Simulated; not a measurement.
Breaking the O5–H6 bond in BFH4O (SMILES BF.O) (multiplicity 1 held, fragments rigid). Energies count from the point at 0.968 Å.
Geometry at that point (charge 0, multiplicity 1):
```xyz
7

B     -0.697     0.242     0.153
H     -0.933     0.391     1.321
H     -1.550    -0.179    -0.580
F      0.157     1.168    -0.401
O      0.346    -1.196     0.246
H      1.124    -0.971     0.776
H      0.663    -1.398    -0.646
```

R- and RO- levels are restricted; in cc, def2 and unpolarised 6-31G sets they are followed outwards from rest. Unrestricted levels (U-) break spin symmetry where that is lower. Active spaces are followed from a long bond inwards. Of the coupled-cluster curves, these end over 12 kcal/mol above U-CCSD(T), on another limit or by the restricted method's failure: R-CCSD/cc-pVDZ. Curves can end on different states.

Correlated levels freeze the cores.

Codes used: the program with Gaussian orbitals.

Energies in kJ/mol.

```csv
R (Å),U-HF/cc-pVDZ,R-CCSD/cc-pVDZ,"CASSCF(4,3)/cc-pVDZ","FIC-NEVPT4(SD) on CASSCF(4,3)/cc-pVDZ","FIC-MRCISD on CASSCF(4,3)/cc-pVDZ","FIC-MRCISD+Q on CASSCF(4,3)/cc-pVDZ"
0.774,136,154,153,156,153,155
0.871,21,30,30,31,30,30
0.968,0,0,0,0,0,0
1.065,28,19,18,18,19,18
1.161,81,62,59,60,62,61
1.307,178,144,135,141,143,142
1.452,275,228,212,224,225,225
1.694,351,350,315,340,339,340
1.936,372,438,381,420,416,419
2.226,378,503,421,471,464,469
2.613,378,544,439,495,486,492
3.097,378,563,443,502,493,499
```

Doubts at one or more of the structures used: a spin-contaminated determinant (U-HF/cc-pVDZ); a restricted determinant that unrestricted orbitals would lower (R-CCSD/cc-pVDZ); other coupled-cluster roots lie near (R-CCSD/cc-pVDZ); T1 above 0.05 (R-CCSD/cc-pVDZ); active orbitals that take no part (CASSCF(4,3)/cc-pVDZ, FIC-NEVPT4(SD) on CASSCF(4,3)/cc-pVDZ, FIC-MRCISD on CASSCF(4,3)/cc-pVDZ, FIC-MRCISD+Q on CASSCF(4,3)/cc-pVDZ).
